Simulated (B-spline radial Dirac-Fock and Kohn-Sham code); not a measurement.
Core-level shifts of polonium with charge state

Calculated with a radial B-spline solver, using ΔSCF Dirac-Fock with Breit, self-energy and vacuum polarisation, finite nucleus, configuration average. Each ion is free and in its tabulated ground configuration. Electron correlation is not included.

Reference: Po⁵¹⁺, [Ar] 3d10 4s2 4p3, with 1s 95919.1 eV, 2s 19722.4 eV, 2p3/2 16598.5 eV, 3p3/2 5934.9 eV, 3d3/2 5463.0 eV. Shifts from it, in eV (a dash: the subshell is empty, belongs to an open shell averaged over j, or its hole state is left out as unreliable):

```tsv
ion	configuration	1s	2s	2p3/2	3p3/2	3d3/2
Po⁵²⁺	[Ar] 3d10 4s2 4p2	+107.1	+96.9	+96.9	+84.3	+87.2
Po⁵³⁺	[Ar] 3d10 4s2 4p1	+215.4	+194.8	+194.7	+169.3	+175.1
Po⁵⁴⁺	[Ar] 3d10 4s2	+324.8	+293.5	+293.4	+254.9	+263.6
Po⁵⁵⁺	[Ar] 3d10 4s1	+432.8	+390.6	+393.8	+342.8	+354.3
Po⁵⁶⁺	[Ar] 3d10	+546.0	+491.5	+495.0	+431.4	+445.6
```
